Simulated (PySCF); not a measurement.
# `N#C[SiH2][C@@H]1C[Si@@H]1[Se][SiH3]`, C₃H₉NSeSi₃

Geometry:
```csv
atom,x (Å),y (Å),z (Å)
N1,-1.312,2.528,1.989
C2,-1.509,1.506,1.509
Si3,-1.810,-0.162,0.718
C4,-1.069,-0.022,-1.005
C5,-0.876,-1.319,-1.823
Si6,0.731,-0.413,-1.470
Se7,2.117,-1.305,0.096
Si8,2.579,0.544,1.371
H9,-1.122,-1.152,1.550
H10,-3.262,-0.368,0.711
H11,-1.507,0.780,-1.592
H12,-1.301,-1.317,-2.817
H13,-1.091,-2.242,-1.303
H14,1.391,0.368,-2.503
H15,1.326,1.026,1.933
H16,3.513,0.035,2.363
H17,3.195,1.524,0.482
```

Computed with TDDFT BHandHLYP/def2-SVPD circular dichroism and optical rotation, one conformer, gas phase (PySCF 2.14.0). Geometry: GFN2-xTB.

The molecule is flexible and this is one conformer; a measurement averages over conformers. The calculation is non-relativistic, which matters for the atoms heavier than Zn.

Task: Assign R or S to each stereocentre.

Result: C4 S, Si6 S.

Task: Which excitations and rotatory strengths does the calculation give?

Result: Rotatory strengths R in 10⁻⁴⁰ esu² cm², velocity form and length form (origin at the centre of mass); f in length form.
```tsv
state	E (eV)	λ (nm)	f	R (velocity)	R (length)	main
1	5.60	221	0.009	+0.8	+2.1	HOMO→LUMO 0.70, HOMO→LUMO+1 0.10
2	5.63	220	0.010	-1.4	-1.9	HOMO→LUMO+1 0.56, HOMO−1→LUMO+1 0.10
3	6.10	203	0.006	-38.5	-37.8	HOMO−1→LUMO+1 0.55, HOMO−1→LUMO 0.12
4	6.15	202	0.068	-16.2	-15.9	HOMO→LUMO+2 0.24, HOMO→LUMO+3 0.19
5	6.27	198	0.212	-125.5	-118.4	HOMO−1→LUMO 0.59, HOMO−1→LUMO+1 0.12
6	6.42	193	0.019	+34.6	+32.5	HOMO−1→LUMO+2 0.36, HOMO→LUMO+2 0.27
7	6.76	184	0.013	+56.8	+56.3	HOMO→LUMO+4 0.58, HOMO→LUMO+5 0.10
8	6.90	180	0.009	+1.1	+0.9	HOMO→LUMO+3 0.16, HOMO→LUMO+7 0.14
```

Among the states computed, the strongest CD band (largest |R|) is state 5. The largest dissymmetry factor in size, g = 4R/(D+G), with D and G the electric and magnetic dipole strengths, is -0.058 for state 3 (velocity form, f = 0.006), among bands with |R| over 0.5. The mirror image has the same energies and oscillator strengths and all R with the opposite sign.

The PySCF run behind this (17 atoms in its input) took 2.5 min on one thread of Arm Neoverse V2, with a peak memory of 1.2 GiB. The host was shared with other jobs, which can slow a run.
